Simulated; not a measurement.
Input: A basis named .json is the Basis Set Exchange file of that set.

Input:
```yaml
crystal:
  periodic: [false, false, false]
  atoms:
    - {symbol: C, position_ang: [-1.20748795, -0.05475739, -0.02997572]}
    - {symbol: Si, position_ang: [0.58530938, 0.02654272, 0.01453023]}
    - {symbol: H, position_ang: [-1.82230395, 0.83895675, -0.07707614]}
    - {symbol: H, position_ang: [-1.74051796, -1.00052426, -0.01137043]}
    - {symbol: H, position_ang: [1.36330731, -1.21371511, 0.07790906]}
    - {symbol: H, position_ang: [1.25011096, 1.33222888, -0.01303131]}
basis:
  gaussian:
    orbitals: def2-QZVPPD.json
    fitting: {mean_field: def2-universal-jkfit, correlation: def2-QZVPPD-RIFIT.json}
total_charge: 1
magnetization: {spin_polarized: true, initial_magnetization: 1}
correlation: {method: mp2, electrons: outside_noble_gas}
```

**Question.** Predict the final energy.

**Answer.** -329.08914 Eh (RI-MP2/def2-QZVPPD). The basis has 271 functions.
